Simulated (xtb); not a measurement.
Relaxation of TaH5 (start shape: pentagonal planar). Method: GFN2-xTB in xtb 6.7.1.

```bash
xtb start.xyz --gfn 2 --chrg 0 --uhf 0 --ohess vtight --cycles 600 --iterations 500
```

```xyz
6

Ta     0.000000     0.000000     0.000000
H     -0.112408     1.566920    -1.438263
H     -1.958224     0.833207     0.086067
H     -1.097851    -1.051960     1.491452
H      1.279729    -1.483331     0.835673
H      1.888750     0.135239    -0.974996
```

Output:

```
   -------------------------------------------------
          |                Calculation Setup                |
           -------------------------------------------------

          program call               : xtb start.xyz --gfn 2 --chrg 0 --uhf 0 --ohess vtight --cycles 600 --iterations 500
          coordinate file            : start.xyz


molecular fragmentation (1/2 indicates fragments):
111122
# atoms in fragment 1/2:     4     2
 fragment masses (1/2) :      183.97        2.02
CMA distance (Bohr)    :   3.292
constraining FC (au)   :  0.0500

           -------------------------------------------------
          |                 G F N 2 - x T B                 |
           -------------------------------------------------

        Reference                      10.1021/acs.jctc.8b01176
      * Hamiltonian:
        H0-scaling (s, p, d)           1.850000    2.230000    2.230000
        zeta-weighting                 0.500000
      * Dispersion:
        s8                             2.700000
        a1                             0.520000
        a2                             5.000000
        s9                             5.000000
      * Repulsion:
        kExp                           1.500000    1.000000
        rExp                           1.000000
      * Coulomb:
        alpha                          2.000000
        third order                    shell-resolved
        anisotropic                    true
        a3                             3.000000
        a5                             4.000000
        cn-shift                       1.200000
        cn-exp                         4.000000
        max-rad                        5.000000


          ...................................................
          :                      SETUP                      :
          :.................................................:
          :  # basis functions                  15          :
          :  # atomic orbitals                  14          :
          :  # shells                            8          :
          :  # electrons                        10          :
          :  max. iterations                   500          :
          :  Hamiltonian                  GFN2-xTB          :
          :  restarted?                      false          :
          :  GBSA solvation                  false          :
          :  PC potential                    false          :
          :  electronic temp.          300.0000000     K    :
          :  accuracy                    1.0000000          :
          :  -> integral cutoff          0.2500000E+02      :
          :  -> integral neglect         0.1000000E-07      :
          :  -> SCF convergence          0.1000000E-05 Eh   :
          :  -> wf. convergence          0.1000000E-03 e    :
          :  Broyden damping             0.4000000          :
          :  net charge                          0          :
          :  unpaired electrons                  0          :
          ...................................................

 iter      E             dE          RMSdq      gap      omega  full diag
   1     -4.1863144 -0.418631E+01  0.455E+01    0.90       0.0  T
   2     -4.2027248 -0.164104E-01  0.644E+00    0.00       1.0  T
   3     -4.1744531  0.282717E-01  0.185E+01    0.45       1.0  T
   4     -4.2031455 -0.286923E-01  0.160E+01    0.20       1.0  T
   5     -4.2037662 -0.620736E-03  0.219E+01    0.00       1.0  T
   6     -4.2076215 -0.385527E-02  0.180E+01    0.00       1.0  T
   7     -4.2237854 -0.161639E-01  0.932E+00    0.09       1.0  T
   8     -4.2275946 -0.380919E-02  0.785E+00    0.01       1.0  T
   9     -4.2158731  0.117214E-01  0.132E+01    0.01       1.0  T
  10     -4.2235596 -0.768648E-02  0.984E+00    0.09       1.0  T
  11     -4.2241207 -0.561120E-03  0.970E+00    0.00       1.0  T
  12     -4.2284302 -0.430942E-02  0.728E+00    0.07       1.0  T
  13     -4.2320704 -0.364026E-02  0.455E+00    0.00       1.0  T
  14     -4.2342191 -0.214863E-02  0.108E+00    0.02       1.0  T
  15     -4.2337565  0.462548E-03  0.226E+00    0.04       1.0  T
  16     -4.2340853 -0.328831E-03  0.153E+00    0.02       1.0  T
  17     -4.2342759 -0.190594E-03  0.725E-01    0.03       1.0  T
  18     -4.2343159 -0.400046E-04  0.436E-01    0.03       1.0  T
  19     -4.2343338 -0.178792E-04  0.135E-01    0.03       1.0  T
  20     -4.2343358 -0.197901E-05  0.865E-03    0.03       4.7  T
  21     -4.2343355  0.311452E-06  0.764E-02    0.03       1.0  T
  22     -4.2343361 -0.589095E-06  0.997E-04    0.03      41.0  T
  23     -4.2343361 -0.789812E-09  0.187E-03    0.03      21.8  T
  24     -4.2343360  0.355928E-07  0.187E-02    0.03       2.2  T
  25     -4.2343361 -0.355420E-07  0.209E-03    0.03      19.5  T
  26     -4.2343361 -0.471359E-09  0.719E-04    0.03      56.8  T

   *** convergence criteria satisfied after 26 iterations ***

         #    Occupation            Energy/Eh            Energy/eV
[...]
         8                         -0.3001962              -8.1688
         9                         -0.2756295              -7.5003
        10                         -0.0274790              -0.7477
        11                          0.0832789               2.2661
        12                          0.2265213               6.1640
        13                          0.6186622              16.8347
        14                          0.7921102              21.5544
      -------------------------------------------------------------
                  HL-Gap            0.0123413 Eh            0.3358 eV
             Fermi-level           -0.3387534 Eh           -9.2179 eV

     #   Z          covCN         q      C6AA      α(0)
     1  73 Ta       2.606     0.446   333.915    39.947
     2   1 H        0.723     0.035     2.655     2.580
     3   1 H        0.868    -0.185     9.826     4.909
     4   1 H        0.870    -0.149     7.685     4.341
     5   1 H        0.868    -0.185     9.828     4.910
     6   1 H        0.723     0.040     2.580     2.544

 Mol. C6AA /au·bohr⁶  :        921.850517
 Mol. C8AA /au·bohr⁸  :      81589.642895
 Mol. α(0) /au        :         59.231059


Wiberg/Mayer (AO) data.
largest (>0.10) Wiberg bond orders for each atom

 ---------------------------------------------------------------------------
     #   Z sym  total        # sym  WBO       # sym  WBO       # sym  WBO
Molecule has the following symmetry elements: (C2) 2*(sigma)
It seems to be the C2v point group
 ---------------------------------------------------------------------------
     1  73 Ta   2.734 --     4 H    0.883     5 H    0.846     3 H    0.846
     2   1 H    0.999 --     6 H    0.914
     3   1 H    0.965 --     1 Ta   0.846
     4   1 H    0.978 --     1 Ta   0.883
     5   1 H    0.965 --     1 Ta   0.846
     6   1 H    0.999 --     2 H    0.914
 ---------------------------------------------------------------------------

Topologies differ in total number of bonds
Writing topology from bond orders to xtbtopo.mol

molecular dipole:
                 x           y           z       tot (Debye)
 q only:        0.302       0.160      -0.288
   full:        0.247       0.131      -0.235       0.927
molecular quadrupole (traceless):
                xx          xy          yy          xz          yz          zz
 q only:       -0.759       1.803      -0.211      -0.401       1.452       0.969
  q+dip:       -0.314       2.182      -0.726      -1.499       0.629       1.040
   full:        0.009       1.515      -0.683      -1.429       0.001       0.673

           -------------------------------------------------
          |                Geometry Summary                 |
           -------------------------------------------------

      molecular mass/u    :      185.9875794
   center of mass at/Å    :       -0.6892672      -0.3656414       0.6564005
  moments of inertia/u·Å² :        0.4989951E+01   0.2608957E+02   0.3107952E+02
rotational constants/cm⁻¹ :        0.3378316E+01   0.6461444E+00   0.5424032E+00

           -------------------------------------------------
          |               Frequency Printout                |
           -------------------------------------------------
 projected vibrational frequencies (cm⁻¹)
eigval :       -0.00    -0.00     0.00     0.00     0.00     0.00
eigval :     -113.34   182.85   254.92   260.06   276.77   502.51
eigval :      603.97   617.43  1277.76  1327.84  1345.36  3353.79
 reduced masses (amu)
   1:  1.25   2: 28.34   3:176.59   4:176.39   5:149.93   6:  1.43   7:  1.36   8:  1.80
   9:  1.07  10:  1.48  11:  3.63  12:  4.00  13:  2.06  14:  2.05  15:  1.02  16:  2.34
  17:  2.20  18:  1.01
 IR intensities (km·mol⁻¹)
   1:  1.10   2:  0.03   3:  0.00   4:  0.02   5:  0.04   6:  1.36   7:  0.06   8:  0.72
   9: 12.68  10:  1.56  11: 11.01  12:712.64  13:136.03  14: 86.45  15:  0.26  16:489.86
  17:182.69  18:130.40
 Raman intensities (Ä⁴*amu⁻¹)
   1:  0.00   2:  0.00   3:  0.00   4:  0.00   5:  0.00   6:  0.00   7:  0.00   8:  0.00
   9:  0.00  10:  0.00  11:  0.00  12:  0.00  13:  0.00  14:  0.00  15:  0.00  16:  0.00
  17:  0.00  18:  0.00
 output can be read by thermo (or use thermo option).
 writing <g98.out> molden fake output.
 recommended (thermochemical) frequency scaling factor: 1.0
           -------------------------------------------------
          |             Thermodynamic Functions             |
           -------------------------------------------------

c2v symmetry found (for desy threshold:  0.10E+00) used in thermo

          ...................................................
          :                      SETUP                      :
          :.................................................:
          :  # frequencies                          11      :
          :  # imaginary freq.                       1      :
          :  linear?                             false      :
          :  only rotor calc.                    false      :
          :  symmetry                              c2v      :
          :  rotational number                       2      :
          :  scaling factor                  1.0000000      :
          :  rotor cutoff                   50.0000000 cm⁻¹ :
          :  imag. cutoff                  -20.0000000 cm⁻¹ :
          :.................................................:

    mode    ω/cm⁻¹     T·S(HO)/kcal·mol⁻¹    T·S(FR)/kcal·mol⁻¹   T·S(vib)
   ------------------------------------------------------------------------
       1    182.85    -0.68548 ( 99.44%)    -0.67111 (  0.56%)    -0.68540
       2    254.92    -0.50575 ( 99.85%)    -0.57305 (  0.15%)    -0.50585
       3    260.06    -0.49534 ( 99.86%)    -0.56716 (  0.14%)    -0.49544
       4    276.77    -0.46320 ( 99.89%)    -0.54876 (  0.11%)    -0.46329
   ------------------------------------------------------------------------

   temp. (K)  partition function   enthalpy   heat capacity  entropy
                                   cal/mol     cal/K/mol   cal/K/mol   J/K/mol
 298.15  VIB   5.62                 1601.718     10.757      8.804
         ROT  0.243E+04              888.752      2.981     18.473
         INT  0.137E+05             2490.471     13.738     27.276
         TR   0.245E+28             1481.254      4.968     41.549
         TOT                        3971.7246    18.7058    68.8250   287.9636

       T/K    H(0)-H(T)+PV         H(T)/Eh          T*S/Eh         G(T)/Eh
   ------------------------------------------------------------------------
    298.15    0.632935E-02    0.291184E-01    0.327010E-01   -0.358252E-02
   ------------------------------------------------------------------------

         :::::::::::::::::::::::::::::::::::::::::::::::::::::
         ::                  THERMODYNAMIC                  ::
         :::::::::::::::::::::::::::::::::::::::::::::::::::::
         :: total free energy          -4.357343138453 Eh   ::
         ::.................................................::
         :: total energy               -4.353760614469 Eh   ::
         :: zero point energy           0.022789086023 Eh   ::
         :: G(RRHO) w/o ZPVE           -0.026371610007 Eh   ::
         :: G(RRHO) contrib.           -0.003582523984 Eh   ::
         :::::::::::::::::::::::::::::::::::::::::::::::::::::
imag cut-off (cm-1) :    5.00
 found            1  significant imaginary frequency
 writing imag mode distorted coords to xtbhess.xyz
 for further optimization.

optimized geometry written to: xtbopt.xyz


           -------------------------------------------------
          | TOTAL ENERGY               -4.353760614469 Eh   |
          | TOTAL ENTHALPY             -4.324642182345 Eh   |
          | TOTAL FREE ENERGY          -4.357343138453 Eh   |
          | GRADIENT NORM               0.000029331840 Eh/α |
          | HOMO-LUMO GAP               0.335824812406 eV   |
           -------------------------------------------------
```

Outcome: it splits into TaH3 and a loosely held, end-on H2 (lost Ta1–H2 and Ta1–H6; formed H2–H6), and the centre is three-coordinate with a largest angle of 131°; first-order saddle, 113i cm⁻¹. Spin–orbit coupling is left out, which matters for heavy atoms. The multiplicity was held at 1; other spin states were not compared, and one may lie lower. Bonds are judged by distance and agree with the Wiberg bond orders above.
